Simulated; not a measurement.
All-electron atom: the lutetium ion Lu5+ in [Kr] 4d10 4f13 5s1 5p6 (not the ground configuration). All-electron calculation, non-relativistic Kohn-Sham, PBE, spin-polarised, spherical densities, point nucleus; open shells are filled with parallel spins first (spin-orbit coupling, left out, can overturn this in heavy ions); relativity is left out, which matters for an element this heavy. Program: a radial shooting solver on a logarithmic mesh with Libxc functionals.

Unscreened Slater integrals over Kohn-Sham orbitals (hartree). They are taken over the spin-up orbitals.

integral      value
F0(4f,4f)    1.4151
F2(4f,4f)   0.68038
F4(4f,4f)   0.42839
F6(4f,4f)   0.30862
F0(4f,5p)   0.82527
F2(4f,5p)   0.26309
G2(4f,5p)   0.11474
G4(4f,5p)  0.093298
F0(4f,5s)   0.88536
G3(4f,5s)   0.12486
F0(4f,4d)    1.5151
F2(4f,4d)   0.73432
F4(4f,4d)   0.47024
G1(4f,4d)   0.85445
G3(4f,4d)   0.54223
G5(4f,4d)   0.38490
F0(5p,5p)   0.67739
F2(5p,5p)   0.36922
F0(5p,5s)   0.70551
G1(5p,5s)   0.48938
F0(5p,4d)   0.84645
F2(5p,4d)   0.23245
G1(5p,4d)  0.062327
G3(5p,4d)  0.061610
F0(5s,5s)   0.73845
F0(5s,4d)   0.91124
G2(5s,4d)  0.079342
F0(4d,4d)    1.6443
F2(4d,4d)   0.83701
F4(4d,4d)   0.56052

Derived for the open shells (J is the average intra-shell exchange parameter used in DFT+U). 4f: F4/F2 = 0.630, F6/F2 = 0.454, J = (286 F2 + 195 F4 + 250 F6)/6435 = 0.05521 hartree.

Timing: the run behind this needed 0.15 s of wall time on one thread (processor not recorded).
